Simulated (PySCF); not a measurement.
Isomers of C3H8GeSi, mass 145.961 u with the commonest isotopes. Computed with PBE0-D3(BJ)/def2-SVP geometry optimisation, gas phase in PySCF 2.14.0. One conformer each, none proved a minimum here; rigid rotors.

**Question.** Order these by rotational constant A, smallest first.
A. `CC#C[SiH2][GeH3]`
B. `[CH3][GeH2][C]#C[SiH3]`
C. `C[SiH2]C#[C][GeH3]`
D. `CC#[C][GeH2][SiH3]`

**Answer.** D (4427 MHz), A (5498 MHz), B (8779 MHz), C (10716 MHz).

**Question.** Order these by rotational constant C, largest first.
A. `[SiH3][GeH2][C]#CC`
B. `[CH3][GeH2][C]#C[SiH3]`
C. `CC#C[SiH2][GeH3]`
D. `C[SiH2]C#[C][GeH3]`

**Answer.** A (901.1 MHz), C (745.4 MHz), B (705.9 MHz), D (595.4 MHz).

**Question.** Order these by dipole moment, largest first.
A. `C[SiH2]C#[C][GeH3]`
B. `CC#[C][GeH2][SiH3]`
C. `CC#C[SiH2][GeH3]`

**Answer.** C (1.71 D), B (1.15 D), A (0.77 D).

```csv
SMILES,point group,Ia (u·Å²),Ib (u·Å²),Ic (u·Å²),κ,μa (D),μb (D),μc (D)
CC#[C][GeH2][SiH3],–,114.16,462.15,560.85,-0.89,1.07,0.43,0.00
[CH3][GeH2][C]#C[SiH3],near Cs,57.57,673.89,715.91,-0.99,0.98,0.65,0.00
C[SiH2]C#[C][GeH3],Cs,47.16,817.17,848.82,-1.00,0.06,0.76,0.00
CC#C[SiH2][GeH3],near Cs,91.93,601.47,678.01,-0.96,1.54,0.73,0.00
```

Timing: 4 timed runs behind this (PBE0-D3(BJ)/def2-SVP geometry optimisation; inputs of 13 atoms) needed 28 to 88 s of wall time each, on one thread of Arm Neoverse V1 (where recorded). Some hosts were shared with other jobs.
